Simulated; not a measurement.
The numbers below are computed, except where a source is named.
All-electron atom: Lr XXXIX in [Kr] 4d10 4f14 5s2 5p3. Code: a radial shooting solver on a logarithmic mesh with Libxc functionals. Model: scalar-relativistic Kohn-Sham, BLYP, spin-polarised, spherical densities, finite nucleus; open shells are filled with parallel spins first (spin-orbit coupling, left out, can overturn this in heavy ions); Fermi nuclear charge, rms radius 5.95 fm (estimated from 0.836 A^(1/3) + 0.57 fm).

Normalised radial functions P(r) = r R(r), r in bohr:

r	4d down	5s down	5p down
0.00156	0.0003	0.3058	0.0210
0.002031	0.0007	0.3395	0.0315
0.002624	0.0013	0.3670	0.0464
0.003389	0.0026	0.3837	0.0680
0.004413	0.0051	0.3819	0.0999
0.005701	0.0098	0.3520	0.1431
0.007364	0.0188	0.2838	0.2013
0.009589	0.0363	0.1638	0.2785
0.01239	0.0675	-0.0030	0.3675
0.016	0.1227	-0.2068	0.4600
0.02083	0.2199	-0.4161	0.5341
0.02691	0.3706	-0.5480	0.5443
0.03477	0.5896	-0.5198	0.4416
0.04527	0.8764	-0.2509	0.1747
0.05848	1.1522	0.2103	-0.2195
0.07554	1.2901	0.6615	-0.6097
0.09836	1.0851	0.7511	-0.7400
0.1271	0.4064	0.2330	-0.3723
0.1641	-0.6483	-0.6374	0.3944
0.212	-1.6574	-1.0978	1.0065
0.2761	-2.0919	-0.4746	0.7677
0.3566	-1.7417	0.8478	-0.3430
0.4606	-0.9914	1.7248	-1.4436
0.5998	-0.3529	1.4776	-1.6036
0.7748	-0.0757	0.6893	-0.9361
1.001	-0.0083	0.1703	-0.2957
1.303	-0.0003	0.0182	-0.0424
1.684	0.0000	0.0008	-0.0025

4d down: eigenvalue -2331.2 eV, 1 radial node at r = 0.141 bohr, <r> = 0.295 bohr, 90 % of the charge inside 0.433 bohr. 5s down: eigenvalue -1623.5 eV, 4 radial nodes at r = 0.0123, 0.0525, 0.136, 0.304 bohr, <r> = 0.498 bohr, 90 % of the charge inside 0.694 bohr. 5p down (empty): eigenvalue -1413.8 eV, 3 radial nodes at r = 0.0511, 0.145, 0.333 bohr, <r> = 0.546 bohr, 90 % of the charge inside 0.763 bohr.

The calculation behind this took 0.23 s of wall time on one thread (processor not recorded).
